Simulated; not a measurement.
`[BH2][AlH][CH2][SiH3]` → `[BH2][AlH][SiH3]` + `[CH2]` (triplet) at 700 K and 1 bar (formal loss of a carbene).

Program: an electronic-structure code. Geometries: PBE0-D4/def2-TZVP. ΔE: electronic, gas phase. CBS: MP2 limit from def2 TZ/QZ plus the TZ coupled-cluster correction, frozen cores. This one scheme is used for every species. Triplets are unrestricted, without spin–orbit coupling. Each species was taken in one conformer, which may not be the lowest.

| species | CCSD(T)/CBS energy (Eh) | H − E (kJ/mol) | S (J/(mol·K)) |
| --- | --- | --- | --- |
| `[BH2][AlH][CH2][SiH3]` | -598.70247 | 294.4 | 516.3 |
| `[BH2][AlH][SiH3]` | -559.42478 | 205.9 | 454.4 |
| `[CH2]` (triplet) | -39.09499 | 70.4 | 226.8 |

H − E and S are ideal-gas, rigid-rotor, harmonic terms from PBE0-D4/def2-TZVP, for one conformer and one mirror image of each species, with the whole ground term of open shells counted as degenerate. 1 Eh = 2625.50 kJ/mol, R = 8.31446 J/(mol·K).

By hand: ΔE, ΔH, ΔS and ΔG.

ΔE = (-559.42478) + (-39.09499) − (-598.70247) = 0.18270 Eh = 479.7 kJ/mol. Δ(H − E) = 205.9 + 70.4 − 294.4 = -18.1, so ΔH = 461.6 kJ/mol. ΔS = 454.4 + 226.8 − 516.3 = 164.9 J/(mol·K). ΔG = 461.6 − 700 × (164.9)/1000 = 346.2 kJ/mol.

By hand: the equilibrium constant, and the temperature at which ΔG would vanish if ΔH and ΔS stayed fixed.

log₁₀ K = −ΔG/(RT ln 10) = -25.8. ΔG = 0 at ΔH/ΔS = 2799 K, far beyond where these terms or the molecules hold.

The number of gas molecules changes by +1, which sets the sign of ΔS. A doubt of 5 kJ/mol in ΔE shifts log₁₀ K by 0.4 here. Other conformers and mirror images would add mixing entropy, several J/(mol·K) or more a flexible species. Modes under 60 cm⁻¹, often nearly free rotors, make the harmonic entropy too high. A triplet takes part, so the spin changes. These are equilibria of isolated gas molecules and say nothing of rates. Largest T1 diagnostic: 0.013 (customary marks: 0.02 for closed shells, 0.045 for open ones).

Wall times of runs on species here (3 to 12 atoms): PBE0-D4/def2-TZVP relaxation (3 runs), 2.4 to 26 s each; PBE0-D4/def2-TZVP vibrational analysis (3 runs), 1.9 s to 3.5 min each. They ran on 2 threads of various AMD EPYC and Arm Neoverse processors. The hosts were shared, and the program was a development build.
